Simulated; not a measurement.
Values are calculated unless marked as measured or tabulated.
Isoelectronic series with 90 electrons, all held in the configuration [Rn] 6d2 7s2, which need not be the ground one along the series. Level of theory: scalar-relativistic Kohn-Sham, BLYP, spin-polarised, spherical densities, finite nucleus; open shells are filled with parallel spins first (spin-orbit coupling, left out, can overturn this in heavy ions); Fermi nuclear charge, rms radius of each element as measured or else 0.836 A^(1/3) + 0.57 fm (a radial shooting solver on a logarithmic mesh with Libxc functionals). Total energies (hartree) and orbital eigenvalues (hartree) (* marks an orbital that is empty in some or all of the ions):

ion    E (hartree)   6d down*      6d up    7s down
Th     -26434.6964   -0.09039   -0.11668   -0.14412
Cf8+   -32891.3436   -3.71852   -3.77757   -3.12864
Sg16+  -40348.0037   -9.74336   -9.82317   -8.15072
Fl24+  -48963.1282  -17.81534  -17.91363  -15.08201

6d down drops below 7s down between Th and Cf8+.

Time and hardware: 4 timed runs behind this took 0.42 to 0.46 s of wall time each, on one thread (processor not recorded).
